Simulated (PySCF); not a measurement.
Highest occupied level (eV) of eight halogen compounds: PBE beside ωB97X, computed with PySCF for isolated molecules in the bases named; differences from unrounded values. The eight are the first of their class met in an unordered collection, after screening for sound electronic states; none was chosen by its value. Each molecule has one DFT geometry for both levels.

```tsv
molecule	basis	ωB97X
C₄H₅Cl, SMILES C=CC(=C)Cl	def2-TZVP	-9.26
C₄H₃Cl₂F, SMILES C(=C=CCl)[C@H](Cl)F	def2-TZVP	-10.20
C4H6ClF, SMILES F[C@H](Cl)CC=C	def2-TZVP	-10.29
(3Z)-4-fluoropenta-1,3-diene (C5H7F), SMILES C(=C)/C=C(/C)F	def2-TZVP	-8.59
C₄H₆ClF, SMILES C[C@]1(F)C[C@H]1Cl	def2-TZVP	-10.17
C5H5F, SMILES C(=C=C)C(=C)F	def2-TZVP	-9.03
selenium hexafluoride (F₆Se), SMILES F[Se](F)(F)(F)(F)F	def2-TZVP	-15.28
1-chloro-1,3-difluorobuta-1,2-diene (C4H3ClF2), SMILES CC(F)=C=C(F)Cl	def2-TZVP	-10.12
```

Question: Estimate the PBE values and say how PBE differs from ωB97X over the set. (The exact figures need the calculation; the answer reports its results.)

Answer: 
```csv
molecule,PBE,difference
"C₄H₅Cl, SMILES C=CC(=C)Cl",-6.03,3.23
"C₄H₃Cl₂F, SMILES C(=C=CCl)[C@H](Cl)F",-6.64,3.56
"C4H6ClF, SMILES F[C@H](Cl)CC=C",-6.75,3.54
"(3Z)-4-fluoropenta-1,3-diene (C5H7F), SMILES C(=C)/C=C(/C)F",-5.39,3.20
"C₄H₆ClF, SMILES C[C@]1(F)C[C@H]1Cl",-6.41,3.76
"C5H5F, SMILES C(=C=C)C(=C)F",-5.78,3.25
"selenium hexafluoride (F₆Se), SMILES F[Se](F)(F)(F)(F)F",-10.43,4.85
"1-chloro-1,3-difluorobuta-1,2-diene (C4H3ClF2), SMILES CC(F)=C=C(F)Cl",-6.50,3.62
```
PBE lies below ωB97X in 0 and above it in 8 of the eight; the mean signed difference is 3.63 and the largest 4.85 eV.
